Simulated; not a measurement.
Species: I II. Configuration: [Kr] 4d10 5s2 5p4. Method: scalar-relativistic Kohn-Sham, r2SCAN, spin-polarised, spherical densities, finite nucleus; open shells are filled with parallel spins first (spin-orbit coupling, left out, can overturn this in heavy ions); meta-GGA in the generalised Kohn-Sham scheme; Fermi nuclear charge, rms radius 4.75 fm; computed with a radial shooting solver on a logarithmic mesh with Libxc functionals.

Normalised radial functions P(r) = r R(r), r in bohr:

```
   r/bohr * 4p down, o 5p down (the largest magnitude, 1.28, reaches the edge; | marks zero, & curves that meet)
 0.002577                             &
 0.003437                             &
 0.004547                             &
 0.006065                             o*
 0.008089                             o*
   0.0107                             |o*
  0.01428                             |o*
  0.01904                             |o  *
  0.02519                             | o  *
   0.0336                             | o    *
  0.04481                             |  o     *
   0.0593                             |  o      *
  0.07909                             |  o     *
   0.1055                             |o  *
   0.1396                        *  o |
   0.1861                *        o   |
   0.2483              *         o    |
   0.3285                      *    o |
   0.4381                             |   o     *
   0.5844                             |      o                *
   0.7794                             |    o                     *
    1.031                           o |                  *
    1.375                  o          |        *
    1.835             o               |  *
    2.427               o             *
    3.237                    o        *
    4.318                         o   *
    5.713                            o*
     7.62                             &
```

4p down: eigenvalue -140.23 eV, 2 radial nodes at r = 0.120, 0.374 bohr, <r> = 0.792 bohr, 90 % of the charge inside 1.16 bohr. 5p down: eigenvalue -14.476 eV, 3 radial nodes at r = 0.119, 0.361, 0.957 bohr, <r> = 2.33 bohr, 90 % of the charge inside 3.46 bohr.

Time and hardware: the run behind this needed 0.2 s of wall time on one thread (processor not recorded).
